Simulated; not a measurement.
Cf31+, 67 electrons, occupied as [Kr] 4d10 4f14 5s2 5p5 (the NIST ground configuration). All-electron calculation, scalar-relativistic Kohn-Sham, PBEsol, spin-polarised, spherical densities, finite nucleus; open shells are filled with parallel spins first (spin-orbit coupling, left out, can overturn this in heavy ions); Fermi nuclear charge, rms radius 5.84 fm (estimated from 0.836 A^(1/3) + 0.57 fm). Program: a radial shooting solver on a logarithmic mesh with Libxc functionals.

Normalised radial functions P(r) = r R(r), r in bohr:

```
   r/bohr * 4d down (the largest magnitude, 1.99, reaches the edge; | marks zero)
 0.001133                             *
 0.001475                             *
 0.001905                             *
 0.002481                             *
  0.00323                             *
 0.004207                             *
 0.005477                             *
 0.007132                             *
 0.009287                             *
  0.01209                             |*
  0.01575                             |*
  0.02034                             | *
  0.02649                             |   *
  0.03449                             |      *
  0.04491                             |         *
  0.05848                             |             *
  0.07614                             |                *
  0.09915                             |              *
   0.1291                             |      *
   0.1681                       *     |
   0.2172         *                   |
   0.2828  *                          |
   0.3682     *                       |
   0.4794               *             |
   0.6243                       *     |
   0.8129                            *|
    1.059                             *
    1.378                             *
    1.795                             *
```

4d down: eigenvalue -1794.3 eV, 1 radial node at r = 0.151 bohr, <r> = 0.320 bohr, 90 % of the charge inside 0.470 bohr.

Run time: the run behind this took 0.24 s of wall time on one thread (processor not recorded).
